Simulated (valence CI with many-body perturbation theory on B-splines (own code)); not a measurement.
Energy levels of Fr81+

Computed by configuration interaction combined with many-body perturbation theory (CI+MBPT): four valence electrons over a frozen Dirac-Fock core [He], radial functions for each j: 11 s, 11 p, 10 d, 8 f, 5 g, 2 h, with the one-electron correlation potential Σ1 (screened to all orders), the two-electron term Σ2, the three-electron term Σ3, Breit, model QED; selected single and double excitations, second order for the rest, scaled by the run's own slope (own B-spline code, finite nucleus).

No measured spectrum was set against this ion. As an estimate, large intervals hold to a few tenths of a per cent, small ones and those within an open d or f shell to about a per cent. Among the levels kept, up to 1100 cm⁻¹ of a level comes from second order outside the variational space, and about a tenth of that is noise between levels of different J, which matters for small intervals.

Levels 46 to 90 of 172, with energies above the lowest level, (2s^2 2p1/2^2) J=0. "Leading %" is the weight of the configuration and term that name the level; weights of strongly mixed levels are sums over their largest components and can fall short. In the jj column 3d3/2^4 stands for four electrons in 3d with j = 3/2.

```
No.  Configuration  Term  J  E (eV)  Leading %    Second component                    Leading jj      g
 46      2s 2p2 3s    3P  1   18801         64   21 % 2s 2p2 3s 5P      2s 2p1/2 2p3/2 3s (99 %)  1.523
 47      2s 2p2 3s    3D  3   18807         65   35 % 2s 2p2 3s 5P     2s 2p1/2 2p3/2 3s (100 %)  1.397
 48      2s 2p2 3s    3P  2   18841         37   37 % 2s 2p2 3s 3D     2s 2p1/2 2p3/2 3s (100 %)  1.184
 49      2s 2p2 3p   5P°  1   18886         39  30 % 2s 2p2 3p 5D°  2s 2p1/2 2p3/2 3p1/2 (100 %)  1.837
 50      2s 2p2 3p   5D°  2   18897         45  19 % 2s 2p2 3p 3D°  2s 2p1/2 2p3/2 3p1/2 (100 %)  1.305
 51      2s 2p2 3s    3P  0   18913        100                         2s 2p1/2 2p3/2 3s (100 %)       
 52      2s 2p2 3s    3D  1   18913         48   44 % 2s 2p2 3s 1P     2s 2p1/2 2p3/2 3s (100 %)  0.809
 53      2s 2p2 3s    3P  1   18923         74   14 % 2s 2p2 3s 5P     2s 2p1/2 2p3/2 3s (100 %)  1.503
 54      2s 2p2 3s    1D  2   18925         39   35 % 2s 2p2 3s 3P     2s 2p1/2 2p3/2 3s (100 %)  1.180
 55      2s 2p2 3p   3D°  3   18929         32  29 % 2s 2p2 3p 3F°  2s 2p1/2 2p3/2 3p1/2 (100 %)  1.176
 56      2s 2p2 3p   3P°  2   18984         44  16 % 2s 2p2 3p 3D°  2s 2p1/2 2p3/2 3p1/2 (100 %)  1.430
 57      2s 2p2 3p   3P°  0   19023         50  27 % 2s 2p2 3p 5D°  2s 2p1/2 2p3/2 3p1/2 (100 %)       
 58      2s 2p2 3p   3D°  1   19023         58   7 % 2s 2p2 3p 5D°  2s 2p1/2 2p3/2 3p1/2 (100 %)  0.881
 59      2s 2p2 3p   3F°  2   19025         44  23 % 2s 2p2 3p 1D°  2s 2p1/2 2p3/2 3p1/2 (100 %)  0.895
 60      2s 2p2 3p   1P°  1   19091         29  20 % 2s 2p2 3p 3D°   2s 2p1/2 2p3/2 3p1/2 (99 %)  1.115
 61         2p3 3s   3P°  2   19301         49     23 % 2p3 3s 5S°       2p1/2^2 2p3/2 3s (98 %)  1.461
 62         2p3 3s   1P°  1   19313         32     27 % 2p3 3s 3D°       2p1/2^2 2p3/2 3s (98 %)  1.118
 63         2p3 3p    3P  1   19415         33      19 % 2p3 3p 5P    2p1/2^2 2p3/2 3p1/2 (98 %)  1.449
 64         2p3 3p    3D  2   19415         26      20 % 2p3 3p 3F    2p1/2^2 2p3/2 3p1/2 (99 %)  1.129
 65      2s2 2p 3p    3D  3   19521         99                           2s^2 2p3/2 3p3/2 (99 %)  1.297
 66      2s2 2p 3p    1P  1   19522         54   37 % 2s2 2p 3p 3S       2s^2 2p3/2 3p3/2 (99 %)  1.304
 67      2s2 2p 3p    3P  2   19560         65   34 % 2s2 2p 3p 1D       2s^2 2p3/2 3p3/2 (99 %)  1.294
 68      2s2 2p 3p    1S  0   19595         66   32 % 2s2 2p 3p 3P       2s^2 2p3/2 3p3/2 (99 %)       
 69      2s2 2p 3d   3D°  2   19631         51  22 % 2s2 2p 3d 1D°       2s^2 2p3/2 3d3/2 (99 %)  1.018
 70      2s2 2p 3d   3F°  3   19641         53  36 % 2s2 2p 3d 1F°       2s^2 2p3/2 3d3/2 (98 %)  1.041
 71      2s2 2p 3d   3P°  1   19646         54  38 % 2s2 2p 3d 3D°       2s^2 2p3/2 3d3/2 (99 %)  1.044
 72      2s2 2p 3d   3P°  0   19654         99                           2s^2 2p3/2 3d3/2 (99 %)       
 73      2s 2p2 3p   5D°  3   19788         50  32 % 2s 2p2 3p 5P°  2s 2p1/2 2p3/2 3p3/2 (100 %)  1.469
 74      2s 2p2 3p   3P°  1   19802         28  26 % 2s 2p2 3p 5P°  2s 2p1/2 2p3/2 3p3/2 (100 %)  1.550
 75      2s 2p2 3p   3D°  2   19820         45  16 % 2s 2p2 3p 5P°   2s 2p1/2 2p3/2 3p3/2 (97 %)  1.379
 76      2s 2p2 3p   3F°  4   19822         46  29 % 2s2 2p 3d 3F°   2s 2p1/2 2p3/2 3p3/2 (71 %)  1.271
 77      2s 2p2 3p   3P°  0   19840         78  14 % 2s 2p2 3p 5D°  2s 2p1/2 2p3/2 3p3/2 (100 %)       
 78      2s 2p2 3p   3P°  2   19848         42  14 % 2s 2p2 3p 1D°   2s 2p1/2 2p3/2 3p3/2 (84 %)  1.364
 79      2s2 2p 3d   3F°  4   19849         70  19 % 2s 2p2 3p 3F°       2s^2 2p3/2 3d5/2 (70 %)  1.240
 80      2s2 2p 3d   1D°  2   19858         36  34 % 2s2 2p 3d 3P°       2s^2 2p3/2 3d5/2 (80 %)  1.212
 81      2s 2p2 3p   3D°  3   19861         45  18 % 2s 2p2 3p 1F°   2s 2p1/2 2p3/2 3p3/2 (79 %)  1.254
 82      2s 2p2 3p   1P°  1   19868         42  13 % 2s 2p2 3p 3S°   2s 2p1/2 2p3/2 3p3/2 (98 %)  1.083
 83      2s2 2p 3d   3D°  3   19878         51  25 % 2s2 2p 3d 1F°       2s^2 2p3/2 3d5/2 (76 %)  1.197
 84      2s 2p2 3d    5F  2   19890         43   17 % 2s 2p2 3d 3P  2s 2p1/2 2p3/2 3d3/2 (100 %)  1.131
 85      2s2 2p 3d   1P°  1   19892         58  27 % 2s2 2p 3d 3P°       2s^2 2p3/2 3d5/2 (96 %)  1.098
 86      2s 2p2 3d    5D  1   19895         46   22 % 2s 2p2 3d 5F  2s 2p1/2 2p3/2 3d3/2 (100 %)  1.133
 87      2s 2p2 3d    5D  0   19899         81   17 % 2s 2p2 3d 3P  2s 2p1/2 2p3/2 3d3/2 (100 %)       
 88      2s 2p2 3d    5F  3   19901         46   20 % 2s 2p2 3d 3F   2s 2p1/2 2p3/2 3d3/2 (99 %)  1.129
 89      2s 2p2 3p   3D°  2   19936         37  28 % 2s 2p2 3p 3P°  2s 2p1/2 2p3/2 3p3/2 (100 %)  1.338
 90      2s 2p2 3d    3G  4   19936         34   22 % 2s 2p2 3d 1G   2s 2p1/2 2p3/2 3d3/2 (99 %)  1.104
```

Cost: the run behind this needed 1.8 min on one thread of Arm Neoverse V1. The host was shared, so the time is rough.
